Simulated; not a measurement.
Computed with an electronic-structure code on PBE0-D4/def2-TZVP structures; ΔE is electronic, products minus reactants. CCSD(T)/CBS is the MP2 limit (def2-TZVPP, def2-QZVPP) plus CCSD(T) − MP2 in def2-TZVPP, frozen cores. This one scheme is used for every species. DFT in def2-TZVPP. B3LYP here is the variant with VWN-RPA as its local correlation; programs differ in this. One conformer a species, not always the lowest.

Consider the ligand exchange at the Si–C bond: `C[SiH](F)Cl` + `O[SiH3]` → `F[SiH](Cl)O[SiH3]` + CH₄.

| level | ΔE (kJ/mol) |
| --- | --- |
| r2SCAN0-D4 | -130.5 |
| PBE-QIDH | -126.7 |
| PBE0 | -118.8 |
| B3LYP | -129.1 |
| r2SCANh | -128.3 |
| MP2/def2-SVP | -131.4 |
| SCS-MP2/def2-TZVPP | -134.2 |
| HF/CBS(def2) | -148.3 |

Problem. What does CCSD(T)/CBS give? (Estimate.)

Solution. The program gave: -130.2 kJ/mol. The listed levels differ from it by -0.3, 3.5, 11.4, 1.1, 1.9, -1.2, -4.0, -18.1 kJ/mol.

Largest T1 diagnostic among the species: 0.011.

From PBE to PBE0 (25 % exact exchange), in def2-TZVPP and without D4, ΔE moves by −5.3 kJ/mol. In def2-TZVPP, CCSD(T) changes the Hartree–Fock value by +15.3 kJ/mol (the triples alone add +1.8 kJ/mol) and MP2 changes it by +14.4 kJ/mol.

CCSD(T)/CBS has its own doubt, a few kJ/mol and more with outer-core shells, so smaller differences from it don't rank the levels.

Wall-clock times of runs on species here (5 to 9 atoms): CCSD(T)/def2-SVP single point (4 runs), 0.2 to 3.1 s each; PBE0-D4/def2-TZVP vibrational analysis (4 runs), 1.7 s to 1.8 min each. They ran on 2 to 4 threads of Arm Neoverse V2 (where recorded). Some hosts were shared, so the times are rough. The program was a development build.
